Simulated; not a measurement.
`C=C[Si](F)(Cl)Cl` + `C=CCN[SiH3]` → `C=CCN([SiH3])C=C` + `F[SiH](Cl)Cl`  (substitution at a C–Si bond)

Isolated molecules relaxed with PBE0-D4/def2-TZVP; ΔE leaves out vibrations. CCSD(T)/CBS adds triple-zeta CCSD(T) − MP2 to the extrapolated MP2 energy (def2 sets, frozen cores). Functionals use def2-TZVPP. B3LYP here is the variant with VWN-RPA as its local correlation; programs differ in this. One conformer a species, not always the lowest.

| species | B3LYP energy (Eh) |
| --- | --- |
| `C=C[Si](F)(Cl)Cl` | -1388.07877 |
| `C=CCN[SiH3]` | -464.07140 |
| `C=CCN([SiH3])C=C` | -541.49356 |
| `F[SiH](Cl)Cl` | -1310.64086 |

(1) Work out ΔE.

Largest T1 diagnostic among the species: 0.012.

## Answers

(1) ΔE = (-541.49356) + (-1310.64086) − (-1388.07877) − (-464.07140) = 0.01575 Eh = +41.4 kJ/mol. CCSD(T)/CBS gives +40.3 kJ/mol.

In def2-TZVPP, CCSD(T) changes the Hartree–Fock value by −13.0 kJ/mol (the triples alone add −2.9 kJ/mol) and MP2 changes it by −16.5 kJ/mol. At CCSD(T), def2-SVP lies −12.8 kJ/mol from the extrapolated value and def2-TZVPP −2.1 kJ/mol.

Wall times of runs on species here: PBE0-D4/def2-TZVP vibrational analysis (3 runs), 53 s to 4.2 min each. They ran on 2 to 4 threads of Intel Xeon 6975P-C (where recorded). Some shared hosts; development build.
